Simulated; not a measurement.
Fractional charge and spin in the 6p shell of radon: the spin-up occupation runs from 1 to 2 and the spin-down occupation from 1 to 2; the fullest corner is Rn2+, [Hg] 6p(up 2, down 2). All-electron calculation, scalar-relativistic Kohn-Sham, PBE, spin-polarised, spherical densities, point nucleus. Program: a radial shooting solver on a logarithmic mesh with Libxc functionals. Energy (eV) minus the two flat planes that join the four corners (they meet along the diagonal where the two added fractions sum to one electron); zero is where a piecewise linear energy would lie.

\begin{tabular}{lrrrrr}
down \ up & 1 & 1.25 & 1.5 & 1.75 & 2 \\ \hline
1 & 0.000 & -0.914 & -1.216 & -0.910 & 0.000 \\
1.25 & -0.914 & -1.159 & -0.798 & 0.162 & -0.862 \\
1.5 & -1.216 & -0.798 & 0.215 & -0.758 & -1.146 \\
1.75 & -0.910 & 0.162 & -0.758 & -1.095 & -0.856 \\
2 & 0.000 & -0.862 & -1.146 & -0.856 & 0.000 \\
\end{tabular}

Corners above the fullest one (they belong to Rn3+ and the next ion): (up 2, down 1) 29.490 eV, (up 1, down 2) 29.490 eV, (up 1, down 1) 69.294 eV. With half an added electron in each spin the energy lies 0.215 eV from the planes, and with half an added electron in spin up alone -1.216 eV. The planes are only a guide here: the flat-plane condition holds for ground states with one frontier orbital, while this shell is degenerate and averaged over m.

Time and hardware: 15 timed runs behind this took 0.24 to 2.6 s of wall time each (median 0.25 s), on one thread (processor not recorded).
